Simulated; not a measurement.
Reactions of `CC(C)(F)S`.

Isolated molecules relaxed with PBE0-D4/def2-TZVP; ΔE leaves out vibrations. CCSD(T)/CBS is the MP2 limit (def2-TZVPP, def2-QZVPP) plus CCSD(T) − MP2 in def2-TZVPP, frozen cores. This one scheme is used for every species. Functionals use def2-TZVPP. For Se outer-core shells are correlated without core-valence functions, which leaves a few kJ/mol of doubt a bond. Scalar relativity is left out up to krypton. Each species was taken in one conformer, which may not be the lowest.

| reaction | ωB97M-V (eV) | B2PLYP (eV) | PBE-D4 (eV) | ωB97X-V (eV) | CCSD(T)/CBS(def2) (eV) |
| --- | --- | --- | --- | --- | --- |
| `CC(C)(F)S` + `[Cl][Al]([Cl])[SeH]` → `C[Se][Al]([Cl])[Cl]` + `CC(F)S` | 0.20 | 0.14 | 0.12 | 0.19 | 0.20 |
| `CC(C)(F)S` + H₂ → `CC(C)S` + H–F | -0.81 | -0.88 | -0.81 | -0.80 | -0.94 |
| `CC(C)(F)S` + H₂S → `CC(F)(S)S` + CH₄ | 0.17 | 0.16 | 0.08 | 0.18 | 0.18 |
| `CC(C)(F)S` + H₂ → `CC(F)S` + CH₄ | -0.62 | -0.71 | -0.64 | -0.63 | -0.60 |

Largest T1 diagnostic: 0.012, for `CC(F)(S)S`.

Wall times of runs on species here (2 to 12 atoms): PBE-D4/def2-TZVPP single point (10 runs), 0.1 to 7 s each; CCSD(T)/def2-TZVPP single point (10 runs), 0.1 s to 3.2 min each. They ran on 2 to 4 threads of various Arm Neoverse and Intel Xeon processors (where recorded). Some hosts were shared, and the program was a development build.
